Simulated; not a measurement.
Ir, configuration [Xe] 4f14 5d7 6s2. All-electron calculation, Dirac Kohn-Sham, LDA (Slater exchange, Perdew-Zunger correlation), spin-unpolarised, spherical densities, finite nucleus; open shells fill j = l - 1/2 first; Fermi nuclear charge, rms radius 5.4032 fm. Program: a radial shooting solver on a logarithmic mesh with Libxc functionals.

Unscreened Slater integrals over Kohn-Sham orbitals (cm^-1). Large and small components are both included.

| integral | value |
|---|---|
| F0(6s1/2,6s1/2) | 68617 |
| F0(6s1/2,5d5/2) | 80934 |
| G2(6s1/2,5d5/2) | 21834 |
| F0(6s1/2,5d3/2) | 81744 |
| G2(6s1/2,5d3/2) | 20105 |
| F0(6s1/2,5p3/2) | 86307 |
| G1(6s1/2,5p3/2) | 6404.4 |
| F0(5d5/2,5d5/2) | 113680 |
| F2(5d5/2,5d5/2) | 57178 |
| F4(5d5/2,5d5/2) | 37254 |
| F0(5d5/2,5d3/2) | 116250 |
| F2(5d5/2,5d3/2) | 58556 |
| G2(5d5/2,5d3/2) | 58476 |
| G4(5d5/2,5d3/2) | 38160 |
| F0(5d5/2,5p3/2) | 133810 |
| F2(5d5/2,5p3/2) | 63744 |
| G1(5d5/2,5p3/2) | 75757 |
| G3(5d5/2,5p3/2) | 46496 |
| F0(5d3/2,5d3/2) | 118990 |
| F2(5d3/2,5d3/2) | 60156 |
| F0(5d3/2,5p3/2) | 137980 |
| F2(5d3/2,5p3/2) | 67147 |
| G1(5d3/2,5p3/2) | 81419 |
| G3(5d3/2,5p3/2) | 49998 |
| F0(5p3/2,5p3/2) | 169600 |
| F2(5p3/2,5p3/2) | 91116 |

Cost: the calculation behind this took 0.16 s (wall time) on one thread (processor not recorded).
